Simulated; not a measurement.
InMe2(PH2) (C₂H₈InP). Total charge 0; singlet. Geometry PBE0-D4/def2-SVP, basis def2-TZVP.

```xyz
12

In    0.0130    0.1684    0.0080
C     1.6632   -0.8828    0.9457
H     1.3623   -1.2464    1.9399
H     2.5083   -0.1906    1.0844
H     2.0001   -1.7350    0.3385
C    -0.7104   -0.2869   -1.9854
H    -1.5666    0.3440   -2.2610
H    -1.0123   -1.3442   -2.0411
H     0.0974   -0.1300   -2.7173
P    -1.0020    2.1178    1.2518
H    -2.3432    1.7452    0.9255
H    -1.0098    1.4406    2.5109
```

```
run  HOMO (eV)  LUMO (eV)
  A      -5.74      -2.12
  B      -5.79      -1.63
  C      -7.77      -0.35
  D      -6.59      -1.15
  E      -6.20      -1.51
  F      -8.59       0.28
```

In the def2 sets In takes a core potential; there is no spin–orbit coupling. HSE06 is defined as in plane-wave codes, on full-range PBE exchange.

The runs used CAM-B3LYP, HSE06, LDA (SPW92), PBE0, r2SCAN, ωB97M-V. Estimate which is which.

A LDA (SPW92) (0 % exact exchange); B r2SCAN (0 % exact exchange); C CAM-B3LYP (range-separated); D PBE0 (25 % exact exchange); E HSE06 (range-separated); F ωB97M-V (range-separated). Exact exchange lowers occupied and raises empty levels; among semilocal functionals meta-GGAs tend to open the gap a little, and such runs are hard to tell apart. The gap grows from 3.63 eV (LDA (SPW92)) to 8.87 eV (ωB97M-V).

Run times: 6 timed runs behind this (inputs of 12 atoms) needed 2.5 to 15 s of wall time each (median 6.5 s), on 4 threads of Intel Xeon at 2.5 GHz. Of these: PBE0-D4/def2-TZVP single point, 8.5 s; wB97M-V/def2-TZVP single point, 15 s. Each time covers all that its run computed. The hosts were shared with other jobs. The program was a development build.
